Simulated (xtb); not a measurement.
O2, charge +1, doublet, geometry from GFN2-xTB (a state made from the parent by changing its charge; the spin is typed, not shown lowest), atoms displaced at random by about 0.06 Å a coordinate; GFN2-xTB (xtb 6.7.1).

This input is right and runs as meant.

The xtb input:
```
$ xtb mol.xyz --gfn 2 --chrg 1 --uhf 1 --opt --json

# file mol.xyz
2

O      0.12509993    -0.09096561    -0.52308504
O     -0.04987307    -0.07479722     0.55518763
```

It converges to -7.28478 Eh.

Edit:
```diff
-$ xtb mol.xyz --gfn 2 --chrg 1 --uhf 1 --opt --json
+$ xtb mol.xyz --gfn 2 --chrg 1 --uhf 1 --opt --charge=0 --json
```

### Question
What happens when this is run?

### Answer
An option is misspelt. The program ignores the option; the run is otherwise unchanged.

Edit:
```diff
-$ xtb mol.xyz --gfn 2 --chrg 1 --uhf 1 --opt --json
+$ xtb mol.xyz --gfn 3 --chrg 1 --uhf 1 --opt --json
```

### Question
What does the program do after this edit?

### Answer
--gfn 3 names no method. The program accepts it and gives the same energy as the correct input, -7.28478 Eh, so here the slip does no harm.

Edit:
```diff
-$ xtb mol.xyz --gfn 2 --chrg 1 --uhf 1 --opt --json
+$ xtb mol.xyz --gfn 2 --chrg 1 --uhf 1 --opt --iterations 3 --json
```

### Question
Predict the outcome of the edited job.

### Answer
--iterations 3 is too few SCF cycles. The run doesn't converge: `-1- scf: Self consistent charge iterator did not converge`.
